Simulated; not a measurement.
`C[O][In]([OH])[F]` at its PBE0-D4/def2-TZVP geometry, where that method's forces vanish. The species carries charge 0 and has multiplicity 1. In takes the def2 core potential.

```xyz
9

C     0.5154   -0.5433    1.5579
O    -0.6509    0.0346    1.0124
In   -0.7853    0.4987   -0.8834
O     0.5996    0.2693   -2.2628
F    -2.4551    1.2761   -1.4983
H     0.7421   -1.5253    1.1258
H     1.4006    0.0930    1.4385
H     0.3436   -0.6802    2.6296
H     0.2900    0.5771   -3.1197
```

(1) What forces (eV/Å) does r2SCAN-D4/def2-TZVPP give on these atoms? (Best estimate.)

## Answers

(1) The calculation gave: 
```
C1   0.285 -0.132  0.082
O2  -0.282  0.095  0.081
In3 -0.011  0.007 -0.019
O4   0.175 -0.052 -0.069
F5  -0.102  0.046 -0.029
H6  -0.002  0.004  0.003
H7  -0.005  0.000  0.002
H8  -0.013  0.007 -0.012
H9  -0.045  0.026 -0.039
```

Wall times of runs on this molecule (9 atoms): PBE0-D4/def2-TZVPP single point, 2.9 s; PBE0-D4/def2-TZVP vibrational analysis, 2.3 min. They ran on 4 threads of Arm Neoverse V1. The hosts were shared, so the times are rough. The program was a development build.
